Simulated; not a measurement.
A set of 12 reactions (group exchange), with CCSD(T)/CBS values in kJ/mol:

```csv
reaction,ΔE
`[AlH2][SiH2][SiH2][GaH2]` + `C=O` → `O=C[SiH2][SiH2][AlH2]` + `[GaH3]`,50.7
`C/N=C\B1C[SiH2]1` + `C/N=C/Cl` → `ClB1C[SiH2]1` + `C/N=C\C=N\C`,-113.0
`C[SiH](Cl)[SiH2]O` + BH₃ → `B[SiH2][SiH](C)Cl` + H₂O,91.6
`N[SiH](O)S[SiH3]` + `[SiH3][SiH2][SiH2][SiH2][GeH3]` → `[SiH3][SiH2][SiH2][SiH2][GeH2][SiH3]` + `N[SiH](O)S`,37.6
`C[SiH]([AlH2])O[SiH3]` + `C=C` → `C=C[SiH](C)O[SiH3]` + `[AlH3]`,-21.8
`O[SiH](O)O` + `CSC(O)=S` → `CS[SiH](O)O` + `OC(O)=S`,54.8
`C=C(O)B(C)N` + `SC[TeH]` → `CB(N)[TeH]` + `C=C(O)CS`,-58.7
`[NH2][SnH]([OH])[Cl]` + CH₄ → `[CH3][SnH]([NH2])[OH]` + HCl,115.9
`[SiH3][Sb]([SiH3])[Cl]` + `F[SiH]1BC1` → `F[SiH]1CB1[SiH3]` + `[SiH3][SbH][Cl]`,24.7
`C/C=C(/C)CC` + `C[SiH2][Se]C` → `CC[Se][SiH2]C` + `C/C=C\CC`,7.8
`C[Se]C(C)=O` + `BCl` → `C[Se]BCl` + `CC=O`,-84.2
`[CH3][AlH][SnH2][SiH3]` + `BF` → `F[BH][SnH2][SiH3]` + `[CH3][AlH2]`,67.4
```

Gas-phase electronic energies from the program, PBE0-D4/def2-TZVP geometries. CCSD(T)/CBS adds triple-zeta CCSD(T) − MP2 to the extrapolated MP2 energy (def2 sets, frozen cores). This one scheme is used for every species. Double bonds are as drawn, so ΔE can hold a change between cis and trans. DFT in def2-TZVPP. B3LYP here is the variant with VWN-RPA as its local correlation; programs differ in this. Elements past krypton have def2 core potentials. For Ga, Ge, Sb, Se, Sn, Te outer-core shells are correlated without core-valence functions, which leaves a few kJ/mol of doubt a bond. Scalar relativity is left out up to krypton. One conformer a species, not always the lowest. Close contacts that the SMILES don't draw, and that count in the energies: Cl···B 2.25 Å in `B[SiH2][SiH](C)Cl`.

Question: Give the mean, mean absolute and largest difference (level minus CCSD(T)/CBS, kJ/mol) for: r2SCAN-D4, PBE0-D4, B3LYP-D4, B2PLYP, PBE, r2SCAN, PBE0, HF/def2-TZVPP, MP2/def2-TZVPP, SCS-MP2/def2-TZVPP, CCSD/def2-TZVPP, MP2/def2-QZVPP, MP2/CBS(def2), CCSD/CBS(def2). (Estimate.)

Answer: the program gave:
```csv
level,mean,mean absolute,largest
r2SCAN-D4,-0.4,4.7,10.8
PBE0-D4,-2.2,5.8,-20.6
B3LYP-D4,1.2,4.0,8.7
B2PLYP,0.9,3.7,13.1
PBE,-2.3,8.1,-28.2
r2SCAN,-0.3,4.8,11.2
PBE0,-2.3,5.7,-16.9
HF/def2-TZVPP,3.0,13.9,67.2
MP2/def2-TZVPP,-0.3,3.2,-8.0
SCS-MP2/def2-TZVPP,0.6,3.9,16.9
CCSD/def2-TZVPP,-1.4,3.3,10.8
MP2/def2-QZVPP,0.7,3.4,-8.4
MP2/CBS(def2),1.3,3.7,-8.3
CCSD/CBS(def2),0.2,1.9,9.9
```

The largest T1 diagnostic in the set is 0.016, for `OC(O)=S` (customary mark 0.02).

CCSD(T)/CBS is a level of theory with its own doubt, and the functionals carry their triple-zeta basis error, so these figures describe this set and don't rank the functionals.

Wall-clock times of runs on species here (2 to 20 atoms): PBE0-D4/def2-TZVPP single point (48 runs), 0.2 to 8.5 s each on 2 to 4 threads, plus one NVIDIA H100 GPU for 5 of the runs; B3LYP-D4/def2-TZVPP single point (48 runs), 0.25 to 11 s each on 2 to 4 threads, plus one NVIDIA H100 GPU for 5 of the runs; PBE0-D4/def2-TZVP relaxation (48 runs), 0.65 s to 3.2 min each on 2 to 4 threads, plus one NVIDIA H100 GPU for 5 of the runs; PBE0-D4/def2-TZVP vibrational analysis (30 runs), 0.8 s to 7.6 min each on 2 to 4 threads, plus one NVIDIA H100 GPU for one of the runs. They ran on various AMD EPYC, Arm Neoverse and Intel Xeon processors (where recorded). Some hosts and some GPUs were shared, and the program was a development build.
